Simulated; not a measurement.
Results at the PBE0-D4/def2-TZVP geometry: HOMO–LUMO gap (PBE/def2-TZVPP) 5.54 eV; HOMO energy (PBE0/def2-TZVPP) -8.30 eV; LUMO energy (ωB97M-V/def2-TZVPP) 0.98 eV.

Question: Which molecule gave them?
A. `FC1(F)O[SiH2][SiH2]1`
B. `[NH2][GeH2][SiH2]Cl`
C. `O=C[Si](F)(F)[SiH3]`
D. `O[SiH]1[SiH2]C1(F)F`

Answer: A. The others give `O=C[Si](F)(F)[SiH3]`: 2.64, -7.46, 0.09; `[NH2][GeH2][SiH2]Cl`: 4.79, -7.37, 1.45; `O[SiH]1[SiH2]C1(F)F`: 3.01, -6.50, 0.39.

Wall-clock times of runs on species here: PBE0-D4/def2-TZVP relaxation (4 runs), 28 to 48 s each. They ran on 4 threads of AMD EPYC 9R45 or Arm Neoverse V1. Shared hosts; development build.
